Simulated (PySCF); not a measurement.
Work out the structure from these simulated measurements.

Elements present: C, F, H, O and Si. Monoisotopic mass: 159.9988 u.

| Property | Result |
| --- | --- |
| 1H NMR | chemical shifts (computed TMS as zero) by class: 4.99 (3 H), 4.75 (1 H), 0.44 (3 H) ppm [GIAO KT3/pcSseg-1] |
| Polarisability | 82.1 au [B3LYP/def2-SVPD] |
| UV, strongest line | among the 10 lowest singlet transitions: S8 at 8.38 eV (148 nm, f = 0.101) [TDDFT B3LYP/def2-SVPD] |
| 13C NMR | chemical shifts (computed TMS as zero) by class: 130.5 (1 C), -3.6 (1 C) ppm [GIAO KT3/pcSseg-1] |
| XPS | Si2p3/2 107.7, Si2p3/2 107.8, C1s 290.8, C1s 297.3, O1s 538.2, F1s 693.7 (×3), Si1s 1847.7, Si1s 1847.7 eV [ΔSCF SCAN, pcX-2 on the ionised atom, pcseg-1 elsewhere, spin-free X2C, 2p3/2 from a spin–orbit splitting computed afterwards within the 2p shell] |
| Rotational structure | rotational constants A, B, C: 1.825, 1.040, 0.786 GHz [PBE0-D3(BJ)/def2-SVP] |

Gas-phase values; electronic properties from PySCF, density fitting. Levels stand in brackets. Geometry: PBE0-D3(BJ)/def2-SVP, one conformer, isolated molecule. NMR values are class means; diastereotopic atoms form classes of their own.

Question: Which formula fits the mass and the elements?

Answer: C2H7F3OSi2 (calculated 159.9988). No other formula that holds each of these elements comes within 0.0003 u with a fitting electron parity and a possible valence count.

Question: Give a SMILES that accounts for the data.

Answer: Numbering: `[CH3:1][Si@@H:2]([O:3][SiH3:4])[C:5]([F:6])([F:7])[F:8]`. Its formula, C2H7F3OSi2, gives 0 degrees of unsaturation, so no ring and no π bond. 2 carbons fall into 2 classes; from least to most shielded: CF3 carbon [C5] (130.5 ppm), Si-methyl carbon [C1] (-3.6 ppm). Hydrogen classes from least to most shielded: 3 H on an oxygen-bound silicon, Si4 (4.99 ppm), 1 H on an oxygen-bound silicon, Si2 (4.75 ppm), 3 H on an Si-methyl carbon, C1 (0.44 ppm, a mean of values up to 0.5 ppm apart in this geometry). The core levels belong to: Si2p3/2 107.7 eV, oxygen-bound silicon [Si4]; Si2p3/2 107.8 eV, oxygen-bound silicon [Si2]; C1s 290.8 eV, Si-methyl carbon [C1]; C1s 297.3 eV, CF3 carbon [C5]; O1s 538.2 eV, siloxane oxygen [O3]; F1s 693.7 eV, fluorine of a CF3 group [F6/F7/F8]; Si1s 1847.7 eV, oxygen-bound silicon [Si4]; Si1s 1847.7 eV, oxygen-bound silicon [Si2]. One atom of each topological class was ionised and stands for its class. The optimised geometry has point group C1 and is an asymmetric top. Structure: `C[Si@@H](O[SiH3])C(F)(F)F`. Computed isomers that give other values at the same levels: `FC(F)(F)C[SiH2]O[SiH3]` (13C chemical shifts (computed TMS as zero) by class: 128.8 (1 C), 23.6 (1 C) ppm); `FC(F)(F)OC([SiH3])[SiH3]` (smallest rotational constant: 0.736 GHz; this holds for the one conformer computed); `O[SiH2][C@@H]([SiH3])C(F)(F)F` (13C chemical shifts (computed TMS as zero) by class: 130.6 (1 C), 17.0 (1 C) ppm). The assignments are read from this structure; whether some other isomer fits the data as well wasn't checked. The mirror image fits equally.

The values belong to the conformer `[CH3:1][Si@@H:2]([O:3][SiH3:4])[C:5]([F:6])([F:7])[F:8]`: C1–Si2–O3–Si4 164°, C1–Si2–C5–F6 -50°.

Time and hardware: 7 timed runs behind this (inputs of 15 atoms) needed 30 s to 6.7 min of wall time each (median 86 s), on one thread of Arm Neoverse N1 or Arm Neoverse V2. For example: KT3/pcSseg-1 NMR shielding (3 runs), 30 to 31 s each; PBE0-D3(BJ)/def2-SVP geometry optimisation (2 runs), 3.7 to 5.1 min each; TDDFT B3LYP/def2-SVPD, 6.7 min. Each time covers all that its run computed. The hosts were shared with other jobs.
